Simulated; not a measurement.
All-electron atom: At+ in [Hg] 6p3.5 7s0.5 (fractional occupations, a model configuration). Calculated with a radial shooting solver on a logarithmic mesh with Libxc functionals: non-relativistic Kohn-Sham, PBE, spin-polarised, spherical densities, point nucleus; open shells are filled with parallel spins first (spin-orbit coupling, left out, can overturn this in heavy ions); relativity is left out, which matters for an element this heavy.

Local quantities along the radius. ELF = 1/(1 + alpha^2) is the electron localisation function; alpha = (tau - tau_W)/tau_unif compares the Pauli kinetic energy density with that of the uniform gas (summed over spins).

r (bohr)	ELF	alpha
0.0005918	0.999	0.02258
0.0008216	0.999	0.02379
0.00115	0.999	0.02564
0.001596	0.999	0.02840
0.002233	0.999	0.03287
0.0031	0.998	0.04012
0.004338	0.997	0.05337
0.006022	0.994	0.07865
0.008427	0.982	0.1359
0.0117	0.929	0.2767
0.01637	0.697	0.6600
0.02273	0.370	1.304
0.0318	0.403	1.216
0.04415	0.666	0.7074
0.06177	0.660	0.7182
0.08575	0.395	1.238
0.12	0.546	0.9115
0.1666	0.662	0.7148
0.2331	0.311	1.488
0.3236	0.631	0.7652
0.4528	0.654	0.7275
0.6286	0.268	1.654
0.8796	0.681	0.6838
1.221	0.561	0.8852
1.709	0.306	1.507
2.372	0.687	0.6747
3.319	0.477	1.047
4.608	0.106	2.902
6.448	0.569	0.8706
8.951	0.978	0.1509
12.53	0.999	0.03625

On this mesh the ELF has minima near r = 0.027, 0.086, 0.23, 0.63, 1.7, 4.6 bohr, which separate the shells, and maxima near 0.052 (0.71), 0.14 (0.67), 0.38 (0.73), 1.0 (0.71), 2.8 (0.70).

Run time: the run behind this took 0.31 s of wall time on one thread (processor not recorded).
